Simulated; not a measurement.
The structure below was handed to an optimiser as a first guess. [HfCl2(OSiH3)]+, multiplicity 1.

```xyz
8

Hf     0.9526     0.0322     1.4500
Cl     0.3037    -0.7342     3.4749
Cl     1.3246     2.1803     1.8746
O     -0.3276    -0.1135     0.2049
Si    -0.5474    -0.3090    -1.4920
H     -0.0751     0.9673    -2.0507
H     -1.9733    -0.6016    -1.6539
H      0.3425    -1.4214    -1.8078
```
Charge +1, spin multiplicity 1.

Q: Where does a relaxation with PBE0/def2-TZVP with def2 ECPs, unrestricted take it?

A: After 31 energy evaluations the energy has fallen by 9.83 kcal/mol and the bent Hf–O–Si unit has become nearly linear, and the Hf centre is pyramidal, angles summing to 328°. The intended bonding is kept: only the non-bonded Hf1···Si5 contact across the oxygen, inside the distance cutoff at the start, moves outside it (3.32 → 3.55 Å). The end point (Cs): minimum.

Final geometry:
```xyz
8

Hf     1.0843     0.0563     1.6885
Cl    -0.4330    -0.5831     3.2609
Cl     1.5534     2.2752     1.8899
O      0.3680    -0.2475     0.0168
Si    -0.4966    -0.3543    -1.4584
H     -0.5114     1.0125    -2.0146
H     -1.8391    -0.8521    -1.1010
H      0.2743    -1.3068    -2.2820
```

No other multiplicity that converged ends lower. At the end point <S²> = 0.00. Spin–orbit coupling is left out, which matters for heavy atoms. Bonds are judged by distance (1.2 times the sum of covalent radii, 1.32 for bridging hydrogen, 1.5 where pieces are held stiffly; atoms across a flat four-ring of two O, N, S or halogen bridges, and doubly bridged s-block atoms, are not joined).
